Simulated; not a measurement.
The gradient vanishes at this geometry of Ge2H8Si2.

```xyz
12

Si    -0.7961     0.6948    -0.1892
Si     0.7961    -0.6948     0.1892
Ge     3.1260    -0.1859     0.1420
Ge    -3.1260     0.1859    -0.1420
H     -0.4386     2.0956    -0.5087
H      0.4386    -2.0956     0.5086
H      3.9173    -1.4659     0.4692
H      3.5571     0.3200    -1.2464
H      3.4810     0.8934     1.1804
H     -3.9173     1.4659    -0.4692
H     -3.4810    -0.8934    -1.1804
H     -3.5571    -0.3200     1.2464
```
Charge 0, spin multiplicity 1.

### Question
A frequency calculation with B3LYP (VWN5)/def2-TZVP, restricted follows. What does it show?

### Answer
Saddle of order 3, 155i, 75i, 55i cm⁻¹. Harmonic wavenumbers (cm⁻¹): 155i, 75i, 55i, 56, 59, 103, 312, 354, 452, 478, 492, 494 (the lowest ones). The lowest imaginary mode moves mainly H6, H5. Stepping along it and relaxing lowers the energy by 1.54 kcal/mol: the bonds are kept (that point against this one: another conformation, H–Ge–Si–Si torsions 18/103/137° against 60/180°), and the point group is then Ci (minimum). Another start of this set ends 20.6 kcal/mol lower than the final point ([SiH3][Ge]([SiH3])=[GeH2]; Cs).
